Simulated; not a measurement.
Reactions of C$_{2}$H$_{9}$GaSi (`[SiH3]C[CH2][GaH2]`).

Calculated with an electronic-structure code (gas phase, PBE0-D4/def2-TZVP geometries, no zero-point term in ΔE). CCSD(T)/CBS adds triple-zeta CCSD(T) − MP2 to the extrapolated MP2 energy (def2 sets, frozen cores). This one scheme is used for every species. Triplets are unrestricted, without spin–orbit coupling. For Ga outer-core shells are correlated without core-valence functions, which leaves a few kJ/mol of doubt a bond. Scalar relativity is left out up to krypton. One conformer a species, not always the lowest. Close contacts that the SMILES don't draw, and that count in the energies: H···Ga 2.03 Å in `[SiH3]CC[SiH2][SiH2][GaH2]`.

Task: Order these by ΔE at CCSD(T)/CBS, lowest first. (Best estimate.)
A. `[SiH3]C[CH2][GaH2]` + `[SiH3][SiH3]` → `[SiH3][SiH2][GaH2]` + `CC[SiH3]`
B. `[SiH3]C[CH2][GaH2]` + `OCC(F)(F)F` → `FC(F)(F)C[O][GaH2]` + `CC[SiH3]`
C. `[SiH3]C[CH2][GaH2]` + `[SiH3][SiH2][GaH2]` → `[SiH3]CC[SiH2][SiH2][GaH2]` + `[GaH3]`
D. `[SiH3]C[CH2][GaH2]` + CH₃OH → `CO[CH2][GaH2]` + `C[SiH3]`
E. `[SiH3]C[CH2][GaH2]` → `[CH2]` (triplet) + `[SiH3][CH2][GaH2]`

Result: B (-20.5 kcal/mol), A (-8.4 kcal/mol), C (-4.4 kcal/mol), D (+10.8 kcal/mol), E (+98.1 kcal/mol).

Largest T1 diagnostic: 0.014, for `[SiH3][SiH2][GaH2]`.

Wall-clock times of runs on species here: PBE0-D4/def2-TZVP vibrational analysis (12 runs), 1.9 s to 4.6 min each. They ran on 2 to 4 threads of various AMD EPYC and Arm Neoverse processors (where recorded). Some shared hosts; development build.
